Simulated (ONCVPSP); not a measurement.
## Fr: ONCV pseudisation with LDA (Perdew-Wang 92), scalar-relativistic reference atom.

Fr (Z = 87), optimised norm-conserving Vanderbilt (ONCV), made with ONCVPSP 4.0.1 (LDA (Perdew-Wang 92), scalar-relativistic). Core [Xe] 4f14 5d10, reference 6s2 6p6 7s0.75 7p0.25. Waves: 6s+7s: rc 2.45 bohr, ncon 4, nbas 7, qcut 5.7 1/bohr, 2 projectors; 6p+7p: rc 4.00 bohr, ncon 4, nbas 8, qcut 3.6 1/bohr, 2 projectors; d scattering state at 0.18 Ha: rc 2.45 bohr, ncon 4, nbas 8, qcut 4.4 1/bohr, local; f scattering state at 0.23 Ha: rc 4.00 bohr, ncon 3, nbas 7, qcut 2.9 1/bohr, 2 projectors, debl 1.8 Ha. Local part: the d channel. Core correction: none.

All-electron outer shells of the reference configuration (LDA (PZ), scalar-relativistic, ld1.x):

| shell | level (eV) | outermost node (bohr) | outermost maximum (bohr) |
| --- | --- | --- | --- |
| 5d | -58.09 | 0.47 | 0.91 |
| 6s | -29.09 | 0.88 | 1.58 |
| 6p | -12.72 | 1.01 | 1.93 |
| 7s | -2.55 | 2.11 | 4.47 |
| 7p | -0.86 | 2.79 | 6.92 |

**Question.** Is a potential produced?

**Answer.** No. ONCVPSP 4.0.1 stopped with "ERROR pspot: first pseudo wave function has node, program will stop": the optimised pseudo-wave of the first projector has a node, so the radial equation cannot be inverted for a potential. It happened in the s channel.

Cost: the ONCVPSP run behind this lasted 0.28 s of wall time on one thread (processor not recorded).
